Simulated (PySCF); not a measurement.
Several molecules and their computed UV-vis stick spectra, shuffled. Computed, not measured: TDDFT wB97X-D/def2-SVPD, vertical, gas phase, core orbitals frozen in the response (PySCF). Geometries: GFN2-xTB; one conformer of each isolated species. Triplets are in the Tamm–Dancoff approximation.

A. `CC(=O)c1ncccp1`
B. `CN(C)C1=COC=P1`
C. `C=C[C@@H](C#N)[Si@H](C)P`
D. `O=[P@H]1C=CCC1`
E. `N1N([SiH3])CCC=1C`

Lowest singlet levels (six at most, fewer where fewer were computed) with oscillator strengths:

1. 227 nm (f 0.001); 224 nm (f 0.258); 206 nm (f 0.006); 190 nm (f 0.007); 189 nm (f 0.009); 185 nm (f 0.018); T1 3.77 eV
2. 277 nm (f 0.048); 225 nm (f 0.025); 216 nm (f 0.088); 208 nm (f 0.031); 206 nm (f 0.009); 198 nm (f 0.175); T1 3.30 eV
3. 187 nm (f 0.031); 183 nm (f 0.137); 176 nm (f 0.024); 173 nm (f 0.032); 171 nm (f 0.289); 170 nm (f 0.078); T1 4.44 eV
4. 205 nm (f 0.011); 196 nm (f 0.004); 175 nm (f 0.214); 166 nm (f 0.001); 161 nm (f 0.013); 159 nm (f 0.016); T1 4.43 eV
5. 392 nm (f 0.001); 310 nm (f 0.004); 295 nm (f 0.000); 276 nm (f 0.105); 254 nm (f 0.046); 241 nm (f 0.007); T1 2.75 eV

Question: Which spectrum belongs to which structure?

Answer: 1 = E, 2 = B, 3 = C, 4 = D, 5 = A.
- A: S1 at 3.16 eV, HOMO→LUMO (92%); Löwdin shares by element: HOMO oxygen 23%, phosphorus 22%, nitrogen 22%, carbon 9% or more (atoms not listed hold the other 24%); LUMO carbon 27% or more, phosphorus 26%, oxygen 11% (atoms not listed hold the other 36%); HOMO -8.88 and LUMO -0.85 eV; point group Cs, 1 of its 6 listed states under f = 0.0005.
- B: S1 at 4.47 eV, HOMO→LUMO (98%); Löwdin shares by element: HOMO nitrogen 34%, carbon 32% or more, oxygen 8% (atoms not listed hold the other 25%); LUMO carbon 37% or more, phosphorus 34%, oxygen 16%; HOMO -7.57 and LUMO 0.97 eV.
- C: S1 at 6.64 eV, HOMO→LUMO (35%), HOMO-1→LUMO+1 (19%), HOMO-1→LUMO+4 (12%); Löwdin shares by element: HOMO carbon 59% or more, silicon 9% (atoms not listed hold the other 32%); LUMO carbon 63% or more, silicon 6% (atoms not listed hold the other 30%); HOMO -9.54 and LUMO 1.27 eV.
- D: S1 at 6.05 eV, HOMO→LUMO (68%), HOMO-1→LUMO (26%); Löwdin shares by element: HOMO oxygen 48%, carbon 22% or more, phosphorus 13% (atoms not listed hold the other 18%); LUMO carbon 70% or more, phosphorus 10% (atoms not listed hold the other 20%); HOMO -9.55 and LUMO 1.06 eV.
- E: S1 at 5.46 eV, HOMO→LUMO (83%), HOMO→LUMO+2 (8%); Löwdin shares by element: HOMO nitrogen 53%, carbon 18% or more, silicon 5% (atoms not listed hold the other 24%); LUMO silicon 28%, carbon 21% or more, hydrogen 6% or more (atoms not listed hold the other 45%); HOMO -7.52 and LUMO 2.13 eV.

Cost: 5 timed runs behind this (TDDFT wB97X-D/def2-SVPD; inputs of 13 to 18 atoms) took 51 s to 2.6 min of wall time each (median 56 s), on one thread of Arm Neoverse V1 (where recorded). Some hosts were shared with other jobs, which can slow a run.
